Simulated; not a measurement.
Ideal-gas functions of H$_{4}$INSi, SMILES `N[SiH2]I` at 500 K and 1 bar, from a frequency run at PBE0-D4/def2-TZVP.

Molar mass 173.03 g/mol, point group Cs (symmetry number 1), electronic degeneracy 1, moments of inertia 28.588, 279.173, 298.851 u Å². Harmonic wavenumbers (cm⁻¹, unscaled): 182, 233, 343, 470, 503, 722, 855, 870, 915, 928, 1586, 2253, 2269, 3595, 3688.

Use S(trans) = R[1.5 ln M + 2.5 ln T − 1.1517]; rotational temperatures θ = 24.2544 K / I; S(rot) = R[ln(√π/σ · √(T³/θAθBθC)) + 1.5]; for each mode x = 1.438777 ν̃/T, S = R[x/(eˣ − 1) − ln(1 − e⁻ˣ)] and H = RT x/(eˣ − 1); 1 cm⁻¹ = 0.0119627 kJ/mol; R = 8.31446 J/(mol·K).

Question: By hand: the entropy, in J/(mol·K).

Answer: Translation 183.9. Rotation: θ = 0.8484, 0.0869, 0.0812 K, giving 116.0. Vibration, mode by mode: 13.79, 11.79, 8.75, 6.41, 5.93, 3.59, 2.65, 2.56, 2.32, 2.25, 0.49, 0.10, 0.09, 0.00, 0.00, in all 60.7. Electronic 0.0. Sum 360.6 J/(mol·K).

Question: By hand: H − E and G − E in kJ/mol, counted from the electronic energy.

Answer: Zero-point energy ½ × 19412 × 0.0119627 = 116.1; thermal vibration 17.4; translation, rotation and pV give 4 RT = 16.6. H − E = 150.1 kJ/mol, and G − E = 150.1 − 500 × 360.6/1000 = -30.2 kJ/mol.

Vibration gives 17 % of the entropy. The sum counts one conformer and one mirror image; others add a mixing term.

Wall-clock times of runs on this molecule (7 atoms): PBE0-D4/def2-TZVP relaxation, 20 s; PBE0-D4/def2-TZVP vibrational analysis, 89 s. They ran on 2 threads of Arm Neoverse V1. The hosts were shared, and the program was a development build.
